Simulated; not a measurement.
Values are calculated unless marked as measured or tabulated.
Am21+, 74 electrons, occupied as [Xe] 4f14 5d6.

Level of theory: scalar-relativistic Kohn-Sham, PBE, spin-unpolarised, spherical densities, point nucleus (a radial shooting solver on a logarithmic mesh with Libxc functionals).

Energy parts (hartree):
| part | energy |
|---|---|
| total | -30238.1164 |
| kinetic | 36168.5675 |
| electron-nucleus | -75795.9410 |
| Hartree | 9871.0783 |
| exchange-correlation | -481.8212 |

Orbitals (lengths in bohr, moments of r in powers of bohr):
| orbital | occ. | eigenvalue (hartree) | <r^4> |
|---|---|---|---|
| 1s | 2 | -4635.576 | 1.639e-07 |
| 2s | 2 | -891.6946 | 0.00002210 |
| 2p | 6 | -734.4841 | 0.00002088 |
| 3s | 2 | -240.3625 | 0.0007773 |
| 3p | 6 | -197.0850 | 0.0009529 |
| 3d | 10 | -161.6309 | 0.0007381 |
| 4s | 2 | -74.91895 | 0.01530 |
| 4p | 6 | -60.76419 | 0.02152 |
| 4d | 10 | -47.25350 | 0.02644 |
| 4f | 14 | -33.20735 | 0.02772 |
| 5s | 2 | -29.21197 | 0.2323 |
| 5p | 6 | -24.49268 | 0.3506 |
| 5d | 6 | -19.60359 | 0.5394 |
| 6s | 0 | -15.17739 | 2.270 |
| 6p | 0 | -13.28047 | 3.327 |

The highest occupied level is 5d at -533.44 eV. The density falls to 0.001 e/bohr^3 at r = 1.72 bohr.

Timing: the run behind this took 0.25 s of wall time on one thread (processor not recorded).
